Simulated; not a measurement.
Removal energies from the berkelium ion Bk+, [Rn] 5f9 7s1, by Delta-SCF beside the eigenvalue of the level emptied. Method: scalar-relativistic Kohn-Sham, PBE, spin-polarised, spherical densities, finite nucleus; Fermi nuclear charge, rms radius of each element as measured or else 0.836 A^(1/3) + 0.57 fm; computed with a radial shooting solver on a logarithmic mesh with Libxc functionals. Open shells are filled with parallel spins first.

removed from             final configuration  Delta-SCF (eV)  -eigenvalue (eV)
7s                                  [Rn] 5f9          12.478             9.648
5f                              [Rn] 5f8 7s1          14.579             8.374
6p                          [Hg] 5f9 6p5 7s1          34.213            29.032
6s            [Xe] 4f14 5d10 5f9 6s1 6p6 7s1          65.032            59.166

Timing: 5 timed runs behind this needed 0.37 to 0.39 s of wall time each (median 0.37 s), on one thread (processor not recorded).
